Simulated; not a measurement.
Harmonic frequencies (cm⁻¹) at PBE0-D4/def2-TZVP from the program: 275, 331, 446, 503, 573, 619, 679, 715, 828, 836, 882, 908, 922, 963, 981, 981, 1085, 1195, 1403, 1427, 2227, 2245, 2603, 3075, 3081, 3192, 3194.

(1) Which molecule is it?
A. `B1C[SiH2]C1`
B. `CB1C[SiH2]1`
C. `B/C=C/[SiH3]`
D. `B1CC[SiH2]1`

Answers

(1) A.

Wall-clock times of runs on species here: PBE0-D4/def2-TZVP vibrational analysis (4 runs), 2.5 to 3.4 min each. They ran on 2 threads of Arm Neoverse V1 or Arm Neoverse V2. Shared hosts; development build.
